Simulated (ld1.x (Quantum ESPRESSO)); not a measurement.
Building the ultrasoft potential for thulium (Tm) (PBEsol, scalar-relativistic).

* Element: Tm
* Generator: ld1.x (Quantum ESPRESSO) 7.5
* Type: ultrasoft
* Functional: PBEsol
* Relativity: scalar-relativistic
* Frozen core: [Kr] 4d10
* Valence charge: 23
* Reference configuration: 4f13 5s2 5p6 5d0 6s1 6p0 (charge +1)
* Partial waves: 5s (bound): rcut 1.65, rcutus 1.90 bohr; 6s (bound): rcut 1.65, rcutus 1.90 bohr; 5p (bound): rcut 2.05, rcutus 2.70 bohr; 6p (bound, empty): rcut 2.05, rcutus 2.70 bohr; 5d (bound, empty): rcut 3.05, rcutus 3.40 bohr; 5d channel at 3.5 Ry: rcut 3.05, rcutus 3.40 bohr; 4f (bound): rcut 0.90, rcutus 0.95 bohr; 4f channel at -0.3 Ry: rcut 0.90, rcutus 0.95 bohr
* Local potential: all-electron potential smoothed inside 2.90 bohr (lloc = -2)
* Core correction: Bessel-smoothed model core inside 0.70 bohr
* Augmentation charge: PSQ, inside the norm-conserving radii

All-electron outer shells of the reference configuration (PBEsol, scalar-relativistic, ld1.x):

| shell | level (eV) | outermost node (bohr) | outermost maximum (bohr) |
| --- | --- | --- | --- |
| 4p | -332.62 | 0.26 | 0.49 |
| 4d | -178.13 | 0.24 | 0.50 |
| 5s | -60.17 | 0.59 | 1.10 |
| 5p | -33.67 | 0.64 | 1.26 |
| 4f | -9.80 | – | 0.50 |
| 6s | -9.15 | 1.48 | 3.09 |
| 5d | -6.58 | 0.72 | 1.97 |
| 6p | -5.46 | 1.81 | 4.07 |

Calculated quality:

| Quantity | Value |
| --- | --- |
| Cutoffs needed | 230 Ry and over 300 Ry (the cutoffs (Ry, on a coarse ladder) from which the occupation-weighted sum of valence levels, in a spherical-Bessel basis at the reference potential, stays within 10 and 1 mRy of its value at 400 Ry) |
| Ghost test | no extra level below or beside the all-electron valence levels (s, p, d, f tested) (spherical-Bessel basis up to 400 Ry, 20 bohr box) |
| Configuration tests | test run stopped at test 1 of 7 (negative rho) |
| Lowest eigenvalue of the overlap operator | 0.08 (p channel) |
| Density cutoff estimated by the generator | 734 Ry |

Generation and tests took about 3.2 s on one core of a shared server CPU.
